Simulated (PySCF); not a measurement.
A TDDFT job was run through a driver script with this input:

```
{"job": {"kind": "uv", "xc": "PBE0", "basis": "def2-SVPD", "ip": false, "nstates": 10}, "charge": 0, "multiplicity": 1}
B     -0.441403    -0.508151     0.166338
C      1.105936    -0.677360    -0.053671
C      1.806567    -1.057393     1.257076
H      1.552293     0.239442    -0.471363
H      1.267664    -1.481406    -0.793979
H      2.888799    -1.199846     1.114137
H      1.680260    -0.278961     2.027016
H      1.401381    -1.994325     1.669600
C     -1.230352     0.848172     0.102934
C     -1.474218     1.245822    -1.359640
H     -0.645188     1.640873     0.600409
H     -2.192291     0.763634     0.634378
H     -2.016787     2.200731    -1.435594
H     -0.528262     1.362209    -1.912563
H     -2.072607     0.488355    -1.890277
F     -1.136132    -1.625716     0.411609
```

Its output, with some lines taken out ([cut]):

```
coarse grid: 12720 points
cycle   1  E = -282.5854987709  dE =  2.489e-01  |g| = 5.348e-01  |ddm| = 5.069e+00
cycle   2  E = -282.5579227157  dE =  2.758e-02  |g| = 6.864e-01  |ddm| = 1.301e+00
cycle   3  E = -282.6494841916  dE = -9.156e-02  |g| = 7.094e-02  |ddm| = 6.071e-01
cycle   4  E = -282.6503196517  dE = -8.355e-04  |g| = 2.740e-02  |ddm| = 9.105e-02
cycle   5  E = -282.6504800356  dE = -1.604e-04  |g| = 3.070e-03  |ddm| = 2.952e-02
cycle   6  E = -282.6504822019  dE = -2.166e-06  |g| = 6.975e-04  |ddm| = 7.479e-03
final grid: 121368 points
cycle   7  E = -282.6884210030  dE = -3.705e-05  |g| = 7.737e-03  |ddm| = 9.046e-02
cycle   8  E = -282.6884162455  dE =  4.757e-06  |g| = 8.856e-03  |ddm| = 1.876e-02
cycle   9  E = -282.6884367446  dE = -2.050e-05  |g| = 3.736e-04  |ddm| = 9.621e-03
cycle  10  E = -282.6884367631  dE = -1.855e-08  |g| = 2.128e-04  |ddm| = 6.260e-04
cycle  11  E = -282.6884367702  dE = -7.095e-09  |g| = 3.621e-05  |ddm| = 2.007e-04
cycle  12  E = -282.6884367705  dE = -2.345e-10  |g| = 1.033e-05  |ddm| = 6.550e-05
converged SCF energy = -282.6884367705

Static polarisability (au): isotropic 63.851, principal 57.857 59.733 73.961

Singlet excitations
state   eV       nm        f      main configurations
[cut]
  2   7.4852    165.6   0.00602   H->L+1 0.98
  3   7.8751    157.4   0.01242   H-1->L 0.97
[cut]
  5   8.4020    147.6   0.00721   H-3->L 0.96
  6   8.4596    146.6   0.00196   H->L+2 0.96
  7   8.6281    143.7   0.01258   H->L+3 0.71, H->L+4 0.14, H-1->L+1 0.09
  8   8.6824    142.8   0.01370   H->L+4 0.79, H->L+3 0.17
  9   8.8836    139.6   0.01110   H-4->L 0.69, H-1->L+1 0.19
 10   8.9302    138.8   0.26385   H-5->L 0.84

[cut]
```

Computed, not measured: TDDFT PBE0/def2-SVPD, vertical, gas phase, core orbitals frozen in the response in PySCF. One conformer (not necessarily the lowest) at the PBE0-D3(BJ)/def2-SVP geometry, without solvent, vibrations or thermal averaging.

Question: What stood in the cut lines?

Answer: 
```
  1   6.1141    202.8   0.00116   H->L 0.97
  4   7.9705    155.6   0.00259   H-2->L 0.97
Triplet excitations (Tamm-Dancoff, eV): 5.5937 7.2295 7.3934 7.7995
```

Question: Give the energy of state 5 in hartree, cm⁻¹ and kJ/mol.

Answer: 0.30877 hartree, 67767 cm⁻¹, 810.7 kJ/mol.

Question: What is the total energy of state 5 at this geometry?

Answer: -282.68844 + 0.30877 = -282.37967 hartree.

Question: What transition dipole goes with state 10?

Answer: |μ|² = 3f / (2ΔE) = 3 × 0.2638 / (2 × 0.3282) = 1.206 au, so |μ| = 2.79 D.

Question: Which species is it?

Answer: `CCB(F)CC` (BEt2F) (C4H10BF), point group C1.

The SCF starts on a coarse grid; the energy jumps when the final grid takes over, and dE counts afresh there. H and L stand for HOMO and LUMO.

Time and hardware: the TDDFT PBE0/def2-SVPD run behind this (16 atoms in its input) took 54 s of wall time on one thread of Arm Neoverse N1, with a peak memory of 0.9 GiB. The host was shared with other jobs, which can slow a run.
